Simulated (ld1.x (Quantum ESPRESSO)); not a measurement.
dysprosium (Dy): PAW pseudisation with BLYP, scalar-relativistic reference atom.

The input file (ld1.x (Quantum ESPRESSO) 7.5):

```
&input
   title='Dy', zed=66., rel=1, dft='BLYP', iswitch=3,
   config='[Xe] 4f10 5d0 6s1.5 6p0.5',
   nld=4, rlderiv=5.05, eminld=-2.0, emaxld=5.0, deld=0.02
 /
 &inputp
   pseudotype=3, lpaw=.true., tm=.true., lloc=-2, rcloc=1.80,
   nlcc=.false.,
   which_augfun='BESSEL', rmatch_augfun=0.55,
   file_pseudopw='Dy.UPF', file_wfcaegen='ae.wfc', file_wfcncgen='nc.wfc', file_beta='beta', file_chi='chi', file_wfcusgen='us.wfc'
 /
8
6S  1  0   1.50   0.00  2.80  3.25  0.0
6S  1  0   0.00   1.20  2.80  3.25  0.0
6P  2  1   0.50   0.00  3.45  4.65  0.0
6P  2  1   0.00   4.05  3.45  4.65  0.0
5D  3  2   0.00   0.00  2.20  2.70  0.0
5D  3  2   0.00   1.50  2.20  2.70  0.0
4F  4  3  10.00   0.00  0.55  0.75  0.0
4F  4  3   0.00   1.70  0.55  0.75  0.0
 &test
   configts(1)='4f10 5d0 6s1.5 6p0.5'
 /
```

Command:

```bash
ld1.x < Dy.in > Dy.out
```

Resulting log (shortened: banner, matrices, multipoles, cross overlaps and the repeated all-electron block are left out):

```
[... start of the log left out ...]

       Warning: n=1, l=0 expected 0 nodes, found 1
       Setting wfc to zero for this iteration
       (This warning will only be printed once per wavefunction)

       Zero norm: self consistency problem; state:  3 (l=  0, j=0.0)
       Zero norm: self consistency problem; state:  3 (l=  0, j=0.0)

       Warning: n=4, l=3 expected 0 nodes, found 1
       Setting wfc to zero for this iteration
       (This warning will only be printed once per wavefunction)

       Zero norm: self consistency problem; state:  1 (l=  3, j=0.0)
       Zero norm: self consistency problem; state:  3 (l=  0, j=0.0)

       Warning: n=2, l=1 expected 0 nodes, found 1
       Setting wfc to zero for this iteration
       (This warning will only be printed once per wavefunction)

       Zero norm: self consistency problem; state:  4 (l=  1, j=0.0)
       Zero norm: self consistency problem; state:  1 (l=  3, j=0.0)
       Zero norm: self consistency problem; state:  3 (l=  0, j=0.0)
       Zero norm: self consistency problem; state:  4 (l=  1, j=0.0)
       Zero norm: self consistency problem; state:  1 (l=  3, j=0.0)
       Zero norm: self consistency problem; state:  3 (l=  0, j=0.0)
       Zero norm: self consistency problem; state:  4 (l=  1, j=0.0)
       Zero norm: self consistency problem; state:  1 (l=  3, j=0.0)
       Zero norm: self consistency problem; state:  3 (l=  0, j=0.0)
       Zero norm: self consistency problem; state:  4 (l=  1, j=0.0)

 %%%%%%%%%%%%%%%%%%%%%%%%%%%%%%%%%%%%%%%%%%%%%%%%%%%%%%%%%%%%%%%%%%%%%%%%%%%%%%
     Error in routine run_pseudo (1):
     Errors in PS-KS equation
 %%%%%%%%%%%%%%%%%%%%%%%%%%%%%%%%%%%%%%%%%%%%%%%%%%%%%%%%%%%%%%%%%%%%%%%%%%%%%%

     stopping ...
```

The run stopped because the pseudo-atom solver did not find the valence states with the expected number of nodes, which is the usual sign of a ghost state.

The run took about 1.6 s on one core of a shared server CPU.
